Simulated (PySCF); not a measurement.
Isomers of C7H3F3O2. Method: PBE0-D3(BJ)/def2-SVP geometry optimisation, gas phase in PySCF 2.14.0. Energies are electronic, without zero-point or thermal terms, for one conformer each. No frequencies were run at this level. Point groups hold within 0.08 Å.

**Question.** Order them by energy at this level, lowest first, and give relative energies in kcal/mol.
A. `O=C1C=CC=C(C(F)(F)F)C1=O`
B. `FC(F)(C1C(C=CC(C=1)=O)=O)F`
C. `[O:1]=[c:2]1[cH:3][c:4]([C:5]([F:6])=[C:7]([F:8])[F:9])[cH:10][cH:11][o:12]1` with C3–C4–C5–F6 -1°

**Answer.** B (0.0), A (5.9), C (15.5).

```json
{"SMILES": "O=C1C=CC(=O)C(C(F)(F)F)=C1", "E (Eh)": "-717.22593", "E rel (kcal/mol)": "0.0", "dipole (D)": "2.16", "point group": "–", "A, B, C (MHz)": "1584, 737.8, 552.0"}
{"SMILES": "O=C1C=CC=C(C(F)(F)F)C1=O", "E (Eh)": "-717.21660", "E rel (kcal/mol)": "5.9", "dipole (D)": "5.52", "point group": "–", "A, B, C (MHz)": "1741, 722.1, 560.2"}
{"SMILES": "O=c1cc(C(F)=C(F)F)cco1", "E (Eh)": "-717.20127", "E rel (kcal/mol)": "15.5", "dipole (D)": "4.51", "point group": "near Cs", "A, B, C (MHz)": "2118, 542.1, 431.7"}
```

Timing: 3 timed runs behind this (PBE0-D3(BJ)/def2-SVP geometry optimisation; inputs of 15 atoms) took 4 to 4.9 min of wall time each, on one thread of Arm Neoverse V1 (where recorded). Some hosts were shared with other jobs, which can slow a run.
